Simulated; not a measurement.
Abstraction of Cl: C3H5Cl + CBrCl2 → C3H5 + CBrCl3

Gas-phase species: C3H5Cl (2-chloropropene) `C=C(C)Cl`, singlet; CBrCl2 `Cl[C](Cl)Br`, doublet; C3H5 `C=[C]C`, doublet; CBrCl3 (bromotrichloromethane) `ClC(Cl)(Cl)Br`, singlet. A radical takes Cl: the energy is the difference in strength between two C–Cl bonds in different surroundings.

Shapes, held fixed at every level: PBE0-D4/def2-TZVP. Programs: an electronic-structure code. The zero-point and thermal change to 298 K, harmonic and unscaled (PBE0-D4/def2-TZVP), is -6.6 kJ/mol.

```json
{"level": "HF/def2-SVP", "kind": "Hartree–Fock", "ΔH(298 K) (kJ/mol)": "+105.5", "core time (sum over the molecules)": "–"}
{"level": "PBE-D4/def2-TZVPP", "kind": "GGA", "ΔH(298 K) (kJ/mol)": "+111.9", "core time (sum over the molecules)": "28 s"}
{"level": "B3LYP-D4/def2-TZVPP", "kind": "global hybrid", "ΔH(298 K) (kJ/mol)": "+112.9", "core time (sum over the molecules)": "51 s"}
{"level": "BHLYP-D4/def2-TZVPP", "kind": "global hybrid", "ΔH(298 K) (kJ/mol)": "+114.9", "core time (sum over the molecules)": "40 s"}
{"level": "PBE0-D4/def2-TZVPP", "kind": "global hybrid", "ΔH(298 K) (kJ/mol)": "+114.8", "core time (sum over the molecules)": "38 s"}
{"level": "wB97M-V/def2-TZVPP", "kind": "range-separated hybrid", "ΔH(298 K) (kJ/mol)": "+108.2", "core time (sum over the molecules)": "2.2 min"}
{"level": "B2PLYP/def2-TZVPP", "kind": "double hybrid", "ΔH(298 K) (kJ/mol)": "+113.9", "core time (sum over the molecules)": "55 s"}
```

B2PLYP/def2-TZVPP gives ΔH(298 K) = +113.9 kJ/mol; the levels span +105.5 to +114.9. The median of the levels is +112.9. No measured value is set beside it here. Spin contamination: C3H5 (⟨S²⟩ up to 0.91). Open shells run unrestricted. Relativity is left out for Br. Outer-core shells of Br are correlated, in sets that cover them unevenly. Core time is wall time times threads, on shared x86 and Arm servers, and rough.

Cost: 32 timed runs behind this (inputs of 4 to 9 atoms) took 1.2 to 66 s of wall time each (median 3.6 s), on 2 to 4 threads of Arm Neoverse V1 or Arm Neoverse V2 (where recorded). For example: PBE-D4/def2-TZVPP single point (4 runs), 1.3 to 2.4 s each; BHLYP-D4/def2-TZVPP single point (4 runs), 1.4 to 3.7 s each; B3LYP-D4/def2-TZVPP single point (4 runs), 2 to 5.5 s each; PBE0-D4/def2-TZVP vibrational analysis (4 runs), 53 to 66 s each. Each time covers all that its run computed. Some hosts were shared with other jobs. The program was a development build.
